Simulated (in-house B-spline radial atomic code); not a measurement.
A radial electron density 4πr²n(r) was computed for an atom or ion in its tabulated ground configuration with a B-spline radial code for spherical atoms; method: Dirac-Kohn-Sham AM05, spherical fractional occupations. Columns: r (bohr), 4πr²n(r) (electrons per bohr), bar.

```
0.000313    4.432 #
0.000376    5.821 #
0.000452    7.615 ##
0.000542    9.875 ##
0.000651    12.77 ###
0.000781    16.41 ####
0.000938    20.98 #####
 0.00113    26.77 #######
 0.00135    33.52 ########
 0.00162    41.86 ##########
 0.00195     51.9 #############
 0.00234    63.35 ################
 0.00281    76.25 ###################
 0.00337    90.09 ######################
 0.00405    104.5 ##########################
 0.00486    118.1 #############################
 0.00583    129.9 ################################
   0.007    138.4 ##################################
 0.00841    142.3 ###################################
  0.0101    141.2 ###################################
  0.0121      136 ##################################
  0.0145    129.3 ################################
  0.0175    124.9 ###############################
   0.021    127.6 ################################
  0.0252      139 ##################################
  0.0302    156.5 #######################################
  0.0363    172.7 ###########################################
  0.0435    177.7 ############################################
  0.0523    168.1 ##########################################
  0.0628    151.6 ######################################
  0.0753    143.7 ####################################
  0.0905    153.1 ######################################
   0.109    167.6 #########################################
    0.13    162.8 ########################################
   0.157      130 ################################
   0.188    95.96 ########################
   0.226    86.47 #####################
   0.271    95.51 ########################
   0.325    92.07 #######################
    0.39    64.42 ################
   0.469    30.34 ########
   0.562    9.459 ##
   0.675     1.79 
   0.811   0.1933 
   0.973  0.01118 
    1.17 0.000294
```

Question: Which atom or ion is it?
A. U40+
B. Th41+
C. U41+
D. Pa41+

Answer: C. The area under the curve, ∫4πr²n dr = ∫r·4πr²n d(ln r) on this logarithmic grid, is 51 electrons, which only this option has. The configuration is [Kr] 4d10 4f5.

Run time: the calculation behind this needed 1.3 s of wall time on one thread (processor not recorded).
